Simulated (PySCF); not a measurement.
Geometry (Å), X unknown:
```csv
atom,x,y,z
X1,0.02,0.02,0.00
C2,0.00,-0.01,2.21
H3,-0.44,0.90,2.61
H4,1.01,-0.11,2.62
H5,-0.59,-0.86,2.58
C6,0.01,0.02,-2.21
H7,-1.02,0.02,-2.59
H8,0.51,-0.87,-2.61
H9,0.51,0.90,-2.61
```

Total charge 0, multiplicity 1, GFN2-xTB geometry.

GIAO shieldings of the other atoms, PBE0, x2c-SVPall-2c with free s on X and x2c-SVPall-2c elsewhere, two-component X2C with screened spin–orbit coupling, IEF-PCM dichloromethane (PySCF).

```tsv
atoms	spin-free (ppm)	with spin–orbit (ppm)
C2/C6	202.7	192.0
H3/H4/H5/H7/H8/H9	32.11	32.09
```

The difference holds spin–orbit coupling.

**Question.** What is X, and roughly what is its own shielding with spin–orbit coupling?

**Answer.** X is cadmium (Cd); σ = 4045 ppm at X1. The compound is `[CH3][Cd][CH3]`, C2H6Cd.

Run times: of two timed runs behind this (inputs of 9 atoms), the shorter took 12 s of wall time and the longer 39 s, on one thread of Arm Neoverse V2. The hosts were shared with other jobs.
